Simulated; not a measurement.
Results of a calculation; reference values are marked as such.
Correlation energies from several functionals, in hartree. Species: Th4+ [Rn]; Cd [Kr] 4d10 5s2; Am [Rn] 5f7 7s2. Level of theory: non-relativistic Kohn-Sham, exchange-only B88, spin-polarised, spherical densities, point nucleus (a radial shooting solver on a logarithmic mesh with Libxc functionals). Every spin shell is full or empty, so the densities are truly spherical. Functionals are evaluated on that one density, not self-consistently.

functional     Th4+       Cd       Am
PW92        -9.2441  -4.5488  -10.014
VWN5        -9.2806  -4.5686  -10.053
PZ          -9.2557  -4.5470  -10.018
Wigner      -4.6798  -2.5592  -5.0408
PBE         -5.4530  -2.5317  -5.9689
PBEsol      -6.0962  -2.8682  -6.6627
PW91        -5.8527  -2.7348  -6.3929
AM05        -8.7287  -4.2329  -9.4680
SCAN        -5.4767  -2.5382  -6.0388
r2SCAN      -5.4981  -2.5535  -6.0508

Run times: 3 timed runs behind this needed 0.2 to 0.33 s of wall time each, on one thread (processor not recorded).
